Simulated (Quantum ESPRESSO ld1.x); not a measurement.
These are the eigenvalues of the occupied orbitals of an atom or ion with whole-number occupations (Ry). All-electron calculation, scalar-relativistic Kohn-Sham, LDA (Slater exchange, VWN5 correlation), spin-polarised, spherical densities, point nucleus. Program: ld1.x of Quantum ESPRESSO 7.5.

orbital  eigenvalue
1s up      -9308.98
1s down    -9308.94
2s up      -1825.60
2s down    -1825.58
2p up      -1512.13
2p down    -1512.11
3s up      -521.969
3s down    -521.946
3p up      -435.600
3p down    -435.577
3d up      -364.968
3d down    -364.945
4s up      -189.227
4s down    -189.187
4p up      -160.679
4p down    -160.629
4d up      -133.562
4d down    -133.504
4f up      -105.556
4f down    -105.497
5s up      -92.8287

Which element is it, and in what charge state? The configuration may be excited. Open shells, if any, are filled with parallel spins first.

Answer. Z = 95, americium, charge +34: Am34+ in [Kr] 4d10 4f14 5s1. The list shows which subshells hold electrons but not how many an open one holds; the 1s level, -4654.5 hartree, gives Z - s = 96.5 by -(Z - s)^2/2, which with screening and relativity narrows Z to a few neighbours, and the depths of the outer levels then fix element, charge and occupations together.

The run behind this needed 0.93 s of wall time on one thread (processor not recorded).
